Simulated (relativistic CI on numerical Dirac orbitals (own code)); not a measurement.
# Line list: Forbidden lines, At61+

Method of calculation: Dirac-Coulomb-Breit CI, orbitals from a KLI potential per configuration, model QED (radiative potential, 1s self-energy scaled to tabulated hydrogen-like ionisation energies), unscaled Slater integrals (own radial code, finite nucleus).

Configuration list (outside the closed core [Ne]): 3s²3p⁶3d⁶, 3s²3p⁵3d⁷, 3s²3p⁴3d⁸, 3s3p⁶3d⁷, 3p⁶3d⁸, 3s3p⁵3d⁸, 3s²3p⁶3d⁵4s, 3s²3p⁶3d⁵4p, 3s²3p⁴3d⁷4s, 3s²3p⁶3d⁵4d, 3s²3p⁴3d⁷4p, 3s²3p⁵3d⁶4s, 3s²3p⁶3d⁵4f, 3s²3p⁴3d⁷4d, 3s3p⁵3d⁷4s, 3s²3p⁵3d⁶4p, 3s²3p⁵3d⁶4d, 3s²3p⁶3d⁴4s², 3s3p⁶3d⁶4s, 3p⁶3d⁷4s, 3s²3p⁶3d⁵5s, 3p⁶3d⁷4p, 3p⁶3d⁷4d, 3s3p⁶3d⁵4s². Levels of other configurations are missing.

```tsv
λ vac (nm)	Lower	Upper	Type	A (s⁻¹)	log gf
7.9620	3s²3p⁶3d⁶ ⁵D3 [19]	3s²3p⁶3d⁶ ³F3 [33]	M1	1.85e+07	-3.91
8.1149	3s²3p⁶3d⁶ ⁵D3 [19]	3s²3p⁶3d⁶ ³P2 [32]	M1	1.94e+07	-4.02
8.3165	3s²3p⁶3d⁶ ³H4 [18]	3s²3p⁶3d⁶ ¹G4 [31]	M1	2.88e+07	-3.57
8.3462	3s²3p⁶3d⁶ ³F4 [1]	3s²3p⁶3d⁶ ³D3 [10]	M1	6.30e+06	-4.34
8.3679	3s²3p⁶3d⁶ ³G5 [8]	3s²3p⁶3d⁶ ¹G4 [24]	M1	1.35e+07	-3.89
8.6080	3s²3p⁶3d⁶ ⁵D3 [4]	3s²3p⁶3d⁶ ⁵D3 [19]	M1	1.69e+07	-3.88
8.6130	3s²3p⁶3d⁶ ³H5 [20]	3s²3p⁶3d⁶ ¹G4 [31]	M1	1.77e+07	-3.75
8.6467	3s²3p⁶3d⁶ ⁵D4 [5]	3s²3p⁶3d⁶ ⁵D3 [19]	M1	1.38e+07	-3.97
8.6786	3s²3p⁶3d⁶ ¹G4 [12]	3s²3p⁶3d⁶ ³F4 [27]	M1	7.88e+06	-4.10
8.7687	3s²3p⁶3d⁶ ⁵D2 [16]	3s²3p⁶3d⁶ ³P1 [30]	M1	6.57e+07	-3.64
8.7696	3s²3p⁶3d⁶ ³F2 [9]	3s²3p⁶3d⁶ ³F2 [25]	M1	1.13e+07	-4.19
8.8422	3s²3p⁶3d⁶ ³F3 [15]	3s²3p⁶3d⁶ ³F4 [27]	M1	1.01e+07	-3.97
8.8885	3s²3p⁶3d⁶ ⁵D4 [5]	3s²3p⁶3d⁶ ³H4 [18]	M1	3.36e+07	-3.45
8.9200	3s²3p⁶3d⁶ ³H6 [7]	3s²3p⁶3d⁶ ¹I6 [21]	M1	1.00e+07	-3.81
8.9389	3s²3p⁶3d⁶ ³G5 [8]	3s²3p⁶3d⁶ ¹I6 [21]	M1	4.18e+06	-4.19
9.0027	3s²3p⁶3d⁶ ³F4 [1]	3s²3p⁶3d⁶ ³G5 [8]	M1	5.05e+06	-4.17
9.0666	3s²3p⁶3d⁶ ³P2 [2]	3s²3p⁶3d⁶ ³F2 [9]	M1	1.50e+07	-4.03
9.1493	3s²3p⁶3d⁶ ³H6 [7]	3s²3p⁶3d⁶ ³H5 [20]	M1	1.36e+07	-3.73
9.1692	3s²3p⁶3d⁶ ³G5 [8]	3s²3p⁶3d⁶ ³H5 [20]	M1	6.73e+06	-4.03
9.1696	3s²3p⁶3d⁶ ³F2 [9]	3s²3p⁶3d⁶ ³F3 [22]	M1	7.05e+06	-4.21
9.2663	3s²3p⁶3d⁶ ³P0 [3]	3s²3p⁶3d⁶ ³P1 [13]	M1	1.06e+07	-4.39
9.2810	3s²3p⁶3d⁶ ⁵D3 [4]	3s²3p⁶3d⁶ ⁵D2 [16]	M1	4.05e+07	-3.58
9.2998	3s²3p⁶3d⁶ ³D3 [10]	3s²3p⁶3d⁶ ³F3 [22]	M1	1.14e+07	-3.99
9.4855	3s²3p⁶3d⁶ ⁵D1 [6]	3s²3p⁶3d⁶ ⁵D0 [17]	M1	5.94e+07	-4.10
9.5308	3s²3p⁶3d⁶ ³G5 [8]	3s²3p⁶3d⁶ ³H4 [18]	M1	6.31e+06	-4.11
9.6622	3s²3p⁶3d⁶ ³F4 [1]	3s²3p⁶3d⁶ ⁵D4 [5]	M1	2.36e+07	-3.53
9.7111	3s²3p⁶3d⁶ ³F4 [1]	3s²3p⁶3d⁶ ⁵D3 [4]	M1	2.03e+07	-3.70
9.7238	3s²3p⁶3d⁶ ⁵D1 [6]	3s²3p⁶3d⁶ ⁵D2 [16]	M1	1.27e+07	-4.04
10.011	3s²3p⁶3d⁶ ³P2 [2]	3s²3p⁶3d⁶ ⁵D1 [6]	M1	2.70e+07	-3.91
10.528	3s²3p⁶3d⁶ ³P2 [2]	3s²3p⁶3d⁶ ⁵D3 [4]	M1	6.89e+06	-4.10
```

Terms are leading LS components. Brackets give the number of a level in order of energy, since labels repeat. The list gives strong lines, with weight on those to low levels, among the lowest 400 of 9826 levels, so that lines to higher ones, which can be the strongest, are missing. Levels whose partners in the same complex of configurations lie outside the list can be far off, and so can their lines. Rates are taken at the computed energies, electric ones in the length gauge.

At this charge energies of transitions that change n are usually good to better than 1 %, and those within a shell (Δn = 0) to a few per cent.

LS names give the leading component of a level, which can be under half, so a name can repeat, a term be missing and a line seem to break the LS rules.

Run time: the run behind this needed 26 s of wall time on one thread (processor not recorded).
